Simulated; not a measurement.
Consider the redistribution: `CCB(N)O` + `[BH2][SnH2][OH]` → `CCB(O)O` + `[BH2][SnH2][NH2]`.

Program: an electronic-structure code. Geometries: PBE0-D4/def2-TZVP. ΔE: electronic, gas phase. CBS: MP2 limit from def2 TZ/QZ plus the TZ coupled-cluster correction, frozen cores. Functionals use def2-TZVPP. B3LYP here is the variant with VWN-RPA as its local correlation; programs differ in this. def2 core potentials past Kr. For Sn outer-core shells are correlated without core-valence functions, which leaves a few kJ/mol of doubt a bond. Each species was taken in one conformer, which may not be the lowest.

`CCB(N)O`:

Cartesian coordinates in Å:
```
C -0.516 0.661 -1.614
C -0.787 0.384 -0.137
B 0.458 -0.184 0.650
N 0.319 -1.239 1.575
O 1.678 0.406 0.406
H -1.380 1.113 -2.108
H 0.332 1.337 -1.734
H -0.274 -0.260 -2.153
H -1.649 -0.284 -0.030
H -1.081 1.322 0.354
H 1.066 -1.617 2.131
H -0.569 -1.675 1.749
H 2.404 0.036 0.912
```

`[BH2][SnH2][OH]`:

Z-matrix (Å, degrees):
```
Sn
O 1 1.979
B 1 2.246 2 110.8
H 1 1.705 2 101.6 3 -123.1
H 1 1.718 2 107.1 3 122.3
H 2 0.959 1 112.8 3 -47.1
H 3 1.194 1 120.6 2 -169.4
H 3 1.194 1 120.8 2 11.5
```

`CCB(O)O`:

Z-matrix (Å, degrees):
```
C
C 1 1.524
H 1 1.095 2 111.7
H 1 1.092 2 112.1 3 119.7
H 1 1.095 2 111.7 3 -120.6
B 2 1.575 1 115.9 3 60.3
H 2 1.096 1 110.2 3 -62.3
H 2 1.096 1 110.3 3 -177.1
O 6 1.363 2 118.8 1 179.6
O 6 1.370 2 123.8 1 -0.4
H 9 0.962 6 111.9 2 180.0
H 10 0.959 6 113.0 2 0.0
```

`[BH2][SnH2][NH2]`:

Z-matrix (Å, degrees):
```
Sn
N 1 2.040
B 1 2.242 2 108.5
H 1 1.725 2 112.0 3 -122.2
H 1 1.710 2 104.3 3 122.5
H 2 1.012 1 112.9 3 56.6
H 2 1.012 1 113.3 3 178.6
H 3 1.194 1 120.7 2 166.3
H 3 1.194 1 120.9 2 -14.8
```

```tsv
level	ΔE (kJ/mol)	difference from CCSD(T)/CBS
BLYP-D4	-2.5	4.8
B97M-V	-7.2	0.1
r2SCAN0-D4	-8.9	-1.6
BHLYP-D4	-6.8	0.5
PBE	-5.4	1.9
B3LYP	-4.3	3.0
r2SCANh	-7.7	-0.4
CCSD(T)/def2-SVP	-16.7	-9.4
HF/CBS(def2)	-7.1	0.2
MP2/CBS(def2)	-6.2	1.1
CCSD(T)/CBS	-7.3	0
```

Largest T1 diagnostic among the species: 0.014.

From BLYP to BHLYP (50 % exact exchange), in def2-TZVPP and without D4, ΔE moves by −4.1 kJ/mol. Leaving LDA and LC-ωPBE aside and taking each functional with its dispersion term where it has one, the values, not all of them listed here, spread over 7.4 kJ/mol, from PBE-QIDH to BLYP-D4. LDA lies −4.8 kJ/mol from PBE without D4.

CCSD(T)/CBS has its own doubt, a few kJ/mol and more with outer-core shells, so smaller differences from it don't rank the levels.

Wall times of runs on species here (8 to 13 atoms): BLYP-D4/def2-TZVPP single point (4 runs), 1.2 to 3.6 s each; BHLYP-D4/def2-TZVPP single point (4 runs), 1.6 to 6 s each; CCSD(T)/def2-SVP single point (4 runs), 2.5 to 9.5 s each; r2SCAN0-D4/def2-TZVPP single point (4 runs), 2.3 to 6.5 s each; PBE0-D4/def2-TZVP relaxation (4 runs), 23 to 37 s each; PBE0-D4/def2-TZVP vibrational analysis (4 runs), 72 s to 4.5 min each. They ran on 2 to 4 threads of various Arm Neoverse and Intel Xeon processors (where recorded). Some hosts were shared, so the times are rough. The program was a development build.
